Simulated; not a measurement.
Species: Os2+. Configuration: [Xe] 4f14 5d5 6s1 (not the ground configuration).

Method: non-relativistic Kohn-Sham, PBE, spin-polarised, spherical densities, point nucleus; open shells are filled with parallel spins first (spin-orbit coupling, left out, can overturn this in heavy ions); relativity is left out, which matters for an element this heavy; computed with a radial shooting solver on a logarithmic mesh with Libxc functionals.

Energy parts (eV):
part                       energy
total                  -443366.05
kinetic                 443255.65
electron-nucleus      -1054326.24
Hartree                 176413.40
exchange-correlation     -8708.86

Orbitals (lengths in bohr, moments of r in powers of bohr):
orbital	occ.	eigenvalue (eV)	<r^4>
1s up	1	-67423.84	7.096e-07
1s down	1	-67423.82	7.096e-07
2s up	1	-11170.20	0.0001151
2s down	1	-11169.84	0.0001151
2p up	3	-10721.13	0.00007232
2p down	3	-10720.85	0.00007232
3s up	1	-2593.021	0.003977
3s down	1	-2592.888	0.003976
3p up	3	-2383.468	0.003536
3p down	3	-2383.330	0.003535
3d up	5	-1992.785	0.002383
3d down	5	-1992.549	0.002383
4s up	1	-548.0882	0.09153
4s down	1	-547.8076	0.09142
4p up	3	-459.3739	0.1002
4p down	3	-459.0748	0.1000
4d up	5	-297.1427	0.1245
4d down	5	-296.7772	0.1239
5s up	1	-95.4422	2.740
5s down	1	-92.3024	2.660
4f up	7	-83.0369	0.2802
4f down	7	-82.4656	0.2679
5p up	3	-68.7174	4.110
5p down	3	-65.2238	4.001
5d up	5	-28.0578	15.42
5d down	0	-24.0700	16.17
6s up	1	-20.6244	105.9

The highest occupied level is 6s up at -20.624 eV. The configuration is held as typed, so some empty levels lie below it. The spin density at the nucleus is 17.57 e/bohr^3 (1s 0.01, 2s -0.30, 3s -0.19, 4s 0.39, 5s -4.08, 6s 21.74). The density falls to 0.001 e/bohr^3 at r = 3.95 bohr. Summed over all electrons, <r^2> = 46.81 bohr^2, which gives a Langevin (diamagnetic) susceptibility term of -37.1 x 10^-6 cm^3/mol. Spin moment in Bohr magnetons: 6.

Timing: the run behind this took 0.2 s of wall time on one thread (processor not recorded).
